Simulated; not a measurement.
Reactions of F3H4NO2Si2, SMILES `O[SiH](O)N[Si](F)(F)F`.

Calculated with an electronic-structure code (gas phase, PBE0-D4/def2-TZVP geometries, no zero-point term in ΔE). CBS: MP2 limit from def2 TZ/QZ plus the TZ coupled-cluster correction, frozen cores. This one scheme is used for every species. Functionals use def2-TZVPP. Elements past krypton have def2 core potentials. For Br, Ge, Se, Sn outer-core shells are correlated without core-valence functions, which leaves a few kJ/mol of doubt a bond. Scalar relativity is left out up to krypton. One conformer a species, not always the lowest.

| reaction | B2PLYP (kcal/mol) | r2SCAN-D4 (kcal/mol) | ωB97X-V (kcal/mol) | HF/CBS(def2) (kcal/mol) |
| --- | --- | --- | --- | --- |
| `O[SiH](O)N[Si](F)(F)F` + H₂Se → `F[Si](F)(F)[SeH]` + `N[SiH](O)O` | 8.0 | 7.9 | 8.3 | 11.2 |
| `O[SiH](O)N[Si](F)(F)F` + `O[SiH](O)F` → `O[SiH](O)O[SiH](O)F` + `N[Si](F)(F)F` | -13.8 | -13.0 | -13.2 | -16.4 |
| `O[SiH](O)N[Si](F)(F)F` + CH₃OH → `CO[Si](F)(F)F` + `N[SiH](O)O` | -7.7 | -6.6 | -6.5 | -9.4 |
| `O[SiH](O)N[Si](F)(F)F` + `[OH][AlH2]` → `O[SiH](O)[O][AlH2]` + `N[Si](F)(F)F` | -14.6 | -13.3 | -13.5 | -18.4 |
| `O[SiH](O)N[Si](F)(F)F` + `[SnH4]` → `F[Si](F)(F)[SnH3]` + `N[SiH](O)O` | 17.6 | 18.3 | 17.9 | 22.4 |
| `O[SiH](O)N[Si](F)(F)F` + HBr → `F[Si](F)(F)Br` + `N[SiH](O)O` | 0.8 | 0.8 | 1.2 | 2.1 |
| `O[SiH](O)N[Si](F)(F)F` + `[NH2][GeH2][OH]` → `[OH][GeH2][NH][SiH](O)O` + `N[Si](F)(F)F` | -4.1 | -4.0 | -4.1 | -2.1 |
| `O[SiH](O)N[Si](F)(F)F` + `CN[SiH2]F` → `CN([SiH2]F)[SiH](O)O` + `N[Si](F)(F)F` | 3.2 | 2.6 | 2.6 | 4.6 |
| `O[SiH](O)N[Si](F)(F)F` + H₂S → `O[SiH](O)S` + `N[Si](F)(F)F` | 4.3 | 4.0 | 4.6 | 5.9 |

Problem. Give the CCSD(T)/CBS values in the same order. (Estimate.)

Solution. The calculation gave: 7.8, -13.3, -6.9, -13.8, 17.2, 0.8, -4.3, 2.3, 4.7 kcal/mol.

Largest T1 diagnostic: 0.013, for `[SnH4]`.

Wall times of runs on species here (2 to 15 atoms): PBE0-D4/def2-TZVPP single point (21 runs), 0.25 to 15 s each on 2 to 4 threads, plus one NVIDIA H100 GPU for 4 of the runs; PBE0-D4/def2-TZVP vibrational analysis (17 runs), 2.9 s to 4.2 min each on 2 to 4 threads, plus one NVIDIA H100 GPU for one of the runs. They ran on various AMD EPYC, Arm Neoverse and Intel Xeon processors (where recorded). Some hosts and some GPUs were shared, and the program was a development build.
